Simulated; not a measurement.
The gradient vanishes at this geometry of Sn2H2 (point group C2v).

```xyz
4

Sn     0.0000     0.0000    -0.1470
Sn     0.0000     0.0000     2.5307
H      1.3791     0.0000    -1.1919
H     -1.3791     0.0000    -1.1919
```
Charge 0, spin multiplicity 1.

### Question
A frequency calculation with PBE/def2-TZVP with def2 ECPs, restricted follows. What does it show?

### Answer
Minimum. Modes (cm⁻¹): 173, 198, 239, 663, 1793, 1815. Another start of this set ends 19.9 kcal/mol lower at this level (three-dimensional, 5 bonds (2 H with 2 neighbours, 2 Sn with 3 neighbours); C2v). Spin–orbit coupling is left out, which matters for heavy atoms.
